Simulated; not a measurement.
Task: Charge is removed step by step from the 6s down level of the californium ion Cf+, starting from [Xe] 4f14 5d10 5f10 6s(up 1, down 1) 6p6 7s1. Code: a radial shooting solver on a logarithmic mesh with Libxc functionals. Model: scalar-relativistic Kohn-Sham, LDA (Slater exchange, Perdew-Wang correlation), spin-polarised, spherical densities, finite nucleus; open shells are filled with parallel spins first (spin-orbit coupling, left out, can overturn this in heavy ions); Fermi nuclear charge, rms radius 5.84 fm (estimated from 0.836 A^(1/3) + 0.57 fm). At the starting occupation the eigenvalue is -61.918 eV. Estimate the energy to remove one whole electron from this level, the eigenvalue at the end, and how far E(n) bends from a straight line.

Result: Delta-SCF 67.978 eV; final eigenvalue -74.413 eV; the deviation from the straight line is -1.564 eV at 0.5 electron removed, the largest on the grid computed. Slater's transition state (half an electron removed) gives 68.007 eV. Integrating minus the eigenvalue over the occupation (Janak's theorem) gives 68.059 eV. In this scalar-relativistic scheme the density is built from large components alone, so the theorem holds only approximately. The mean slope of the eigenvalue, de/dn, is 12.5 eV per electron.

Run times: 5 timed runs behind this took 0.48 to 0.74 s of wall time each (median 0.53 s), on one thread (processor not recorded).
